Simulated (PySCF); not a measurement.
Molecule: `C1C(C(OC)=O)C1`, C$_{5}$H$_{8}$O$_{2}$.

Structure with atom numbers: `[CH3:1][O:2][C:3](=[O:4])[CH:5]1[CH2:6][CH2:7]1` (H(Xn): hydrogen on atom n). Ha(C6), Ha(C7) are cis to C3 on the ring; Hb(C6), Hb(C7) are trans to C3 on the ring.

Geometry PBE0-D3(BJ)/def2-SVP throughout; GIAO in PySCF 2.14, gas phase, one conformer, non-relativistic; equivalent atoms averaged; functional PBE0.

Problem. How do the shifts δ (against TMS, H2O at the same level) depend on the basis set? (a selection of nuclei; ppm; last column core-seconds on shared hosts with different chips, so compare them loosely)

Solution. 
| basis set | functions | C3 | C5 | C6/C7 | O4 | O2 | H(C1) | H(C5) | Ha(C6)/Ha(C7) | Hb(C6)/Hb(C7) | core-s |
| --- | --- | --- | --- | --- | --- | --- | --- | --- | --- | --- | --- |
| STO-3G | 43 | 115.6 | 18.4 | 18.1 | 392.1 | 100.3 | 2.67 | 1.59 | 1.07 | 1.02 | 3.3 |
| pcSseg-0 | 79 | 190.8 | 17.1 | 12.5 | 435.3 | 190.7 | 3.96 | 1.36 | 1.32 | 1.23 | 6.7 |
| 6-31G | 79 | 170.3 | 16.2 | 12.0 | 369.5 | 166.7 | 3.76 | 1.55 | 1.26 | 1.00 | 6.3 |
| 6-31G* | 114 | 163.5 | 13.7 | 10.9 | 340.1 | 157.2 | 3.50 | 1.31 | 1.06 | 0.83 | 9.3 |
| cc-pVDZ | 138 | 170.1 | 15.2 | 11.1 | 367.4 | 179.0 | 3.47 | 1.17 | 0.84 | 0.61 | 12 |
| def2-SVP | 138 | 169.4 | 13.2 | 10.2 | 368.7 | 177.1 | 3.38 | 1.22 | 0.82 | 0.60 | 10 |
| pcSseg-1 | 159 | 180.4 | 13.5 | 10.8 | 393.8 | 191.4 | 3.61 | 1.40 | 0.93 | 0.75 | 16 |
| aug-cc-pVDZ | 233 | 173.7 | 14.1 | 10.3 | 350.6 | 173.0 | 3.65 | 1.53 | 1.03 | 0.75 | 26 |
| 6-311+G(2d,p) | 237 | 178.2 | 13.9 | 10.3 | 368.6 | 180.7 | 3.55 | 1.49 | 0.99 | 0.70 | 26 |
| def2-TZVP | 265 | 180.0 | 13.7 | 10.3 | 378.4 | 186.4 | 3.50 | 1.53 | 1.02 | 0.73 | 30 |
| cc-pVTZ | 322 | 178.8 | 13.6 | 10.4 | 378.7 | 185.7 | 3.52 | 1.50 | 1.00 | 0.71 | 42 |
| IGLO-III | 325 | 183.1 | 14.2 | 10.5 | 378.9 | 185.3 | 3.57 | 1.53 | 1.03 | 0.72 | 41 |

Problem. Which nucleus among those listed moves most, in ppm?

Solution. O4 (ester carbonyl oxygen): from 340.1 ppm with 6-31G* to 435.3 ppm with pcSseg-0. The smallest spread is 0.42 ppm, at H(C5). Proton shifts span only some 12 ppm, so a few tenths of a ppm matter as much there as several ppm in carbon.

Problem. Taking the largest basis, IGLO-III (325 functions), as the yardstick, rank the others by their worst heavy-atom deviation.

Solution. def2-TZVP 3.1 ppm (265 functions), cc-pVTZ 4.3 ppm (322 functions), 6-311+G(2d,p) 10.3 ppm (237 functions), cc-pVDZ 13.1 ppm (138 functions), def2-SVP 13.7 ppm (138 functions), pcSseg-1 15.0 ppm (159 functions), 6-31G 18.6 ppm (79 functions), aug-cc-pVDZ 28.3 ppm (233 functions), 6-31G* 38.8 ppm (114 functions), pcSseg-0 56.4 ppm (79 functions), STO-3G 85.0 ppm (43 functions).

A small basis that lands close on one nucleus may do so by chance; judge by the trend and by all nuclei.

Hardware used for the timed runs behind this: one thread of Arm Neoverse V2 (where recorded). Some machines were shared with other jobs.
